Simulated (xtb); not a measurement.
C₄H₁₃N₂Si (SMILES CN(C)[SiH]N(C)C), doublet, geometry from GFN2-xTB. Base run: GFN2-xTB run with xtb.

Input for xtb:
```
$ xtb mol.xyz --gfn 2 --uhf 1 --json

# file mol.xyz
20

C      1.59635121    -0.89628006     1.04901314
N      1.34955421    -0.21168926    -0.19897935
C      2.54469526    -0.06820729    -0.98585908
Si     0.04597325     0.90647050    -0.35287798
N     -1.37043076     0.07770352     0.20335648
C     -1.65611403    -1.28140315    -0.17097325
C     -2.55023071     0.81235882     0.55666985
H      0.66868391    -0.98502044     1.60735906
H      1.99021701    -1.89896573     0.85253814
H      2.32892833    -0.35968481     1.66599285
H      2.98035246    -1.05156869    -1.19008411
H      2.30290174     0.41540871    -1.92887673
H      3.30394285     0.53569674    -0.47054551
H      0.12002997     2.10106041     0.50690645
H     -2.36654545    -1.33077274    -1.00652242
H     -0.73643631    -1.77970756    -0.46388048
H     -2.09765971    -1.81662430     0.67684985
H     -3.05249999     0.32921501     1.40095832
H     -3.26414747     0.86310987    -0.27614069
H     -2.28346759     1.82635675     0.84199313
```

The base run was repeated with changes; each row names its change, and settings that it needs were set with it.

```json
[
 {"change": "base", "ΔE vs base (kcal/mol)": "0.000", "dipole (D)": "0.57", "G_solv (kcal/mol)": "-", "SCF cycles": "12"},
 {"change": "alpb = dmf", "ΔE vs base (kcal/mol)": "-5.45", "dipole (D)": "0.57", "G_solv (kcal/mol)": "-5.48", "SCF cycles": "12"},
 {"change": "acc = 1000", "ΔE vs base (kcal/mol)": "0.000", "dipole (D)": "0.57", "G_solv (kcal/mol)": "-", "SCF cycles": "7"},
 {"change": "gbsa = thf", "ΔE vs base (kcal/mol)": "-5.14", "dipole (D)": "0.60", "G_solv (kcal/mol)": "-5.21", "SCF cycles": "12"},
 {"change": "etemp = 1000", "ΔE vs base (kcal/mol)": "0.000", "dipole (D)": "0.57", "G_solv (kcal/mol)": "-", "SCF cycles": "12"},
 {"change": "acc = 0.0001", "ΔE vs base (kcal/mol)": "0.000", "dipole (D)": "0.57", "G_solv (kcal/mol)": "-", "SCF cycles": "21"},
 {"change": "gbsa = methanol", "ΔE vs base (kcal/mol)": "-4.30", "dipole (D)": "0.56", "G_solv (kcal/mol)": "-4.34", "SCF cycles": "12"}
]
```

ALPB and GBSA are two models with their own fitted parameters for each solvent, which aren't always the measured dielectric constant.
